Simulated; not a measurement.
All-electron atom: the actinium ion Ac50+ in [Ar] 3d10 4s2 4p5.75 4d3 4f0.25 (fractional occupations, a model configuration).

All-electron calculation, scalar-relativistic Kohn-Sham, LDA (Slater exchange, Perdew-Zunger correlation), spin-polarised, spherical densities, point nucleus; open shells are filled with parallel spins first (spin-orbit coupling, left out, can overturn this in heavy ions). Program: a radial shooting solver on a logarithmic mesh with Libxc functionals.

Energy parts (eV):
total: -649906.06
kinetic: 762649.03
electron-nucleus: -1532966.76
Hartree: 129310.20
exchange-correlation: -8898.53

Orbitals (lengths in bohr, moments of r in powers of bohr; <r^-3> diverges for s and p1/2; r(90%) holds 90 % of the orbital's charge):
| orbital | occ. | eigenvalue (eV) | <r^-3> | r(90%) | <1/r> |
|---|---|---|---|---|---|
| 1s up | 1 | -109615.5 | - | 0.0264 | 115.9 |
| 1s down | 1 | -109614.9 | - | 0.0264 | 115.9 |
| 2s up | 1 | -22329.19 | - | 0.0938 | 27.30 |
| 2s down | 1 | -22324.65 | - | 0.0938 | 27.30 |
| 2p up | 3 | -19162.14 | 41350 | 0.0909 | 23.16 |
| 2p down | 3 | -19158.07 | 41360 | 0.0909 | 23.17 |
| 3s up | 1 | -7408.167 | - | 0.225 | 10.20 |
| 3s down | 1 | -7404.360 | - | 0.225 | 10.21 |
| 3p up | 3 | -6516.010 | 10200 | 0.234 | 9.038 |
| 3p down | 3 | -6511.929 | 10200 | 0.233 | 9.041 |
| 3d up | 5 | -5727.130 | 1170 | 0.218 | 8.417 |
| 3d down | 5 | -5722.389 | 1170 | 0.218 | 8.418 |
| 4s up | 1 | -3419.491 | - | 0.438 | 4.888 |
| 4s down | 1 | -3407.477 | - | 0.439 | 4.886 |
| 4p up | 3 | -3092.201 | 3391 | 0.461 | 4.439 |
| 4p down | 2.75 | -3080.416 | 3385 | 0.462 | 4.435 |
| 4d up | 3 | -2779.857 | 382.1 | 0.466 | 4.141 |
| 4d down | 0 | -2768.061 | 381.8 | 0.467 | 4.139 |
| 4f up | 0.25 | -2496.093 | 95.53 | 0.435 | 3.883 |
| 4f down | 0 | -2485.654 | 95.92 | 0.435 | 3.887 |
| 5s up | 0 | -1954.405 | - | 0.734 | 2.821 |
| 5s down | 0 | -1948.546 | - | 0.736 | 2.813 |
| 5p up | 0 | -1805.012 | 1501 | 0.772 | 2.612 |
| 5p down | 0 | -1799.676 | 1493 | 0.773 | 2.605 |
| 5d up | 0 | -1658.321 | 172.0 | 0.795 | 2.464 |
| 5d down | 0 | -1653.247 | 171.2 | 0.797 | 2.457 |
| 5f up | 0 | -1529.451 | 44.34 | 0.789 | 2.336 |
| 5f down | 0 | -1524.681 | 44.04 | 0.791 | 2.328 |

The highest occupied level is 4f up at -2496.1 eV. The configuration is held as typed, so some empty levels lie below it. Summed over all electrons, <r^2> = 1.764 bohr^2, which gives a Langevin (diamagnetic) susceptibility term of -1.4 x 10^-6 cm^3/mol.

Timing: the run behind this took 0.29 s of wall time on one thread (processor not recorded).
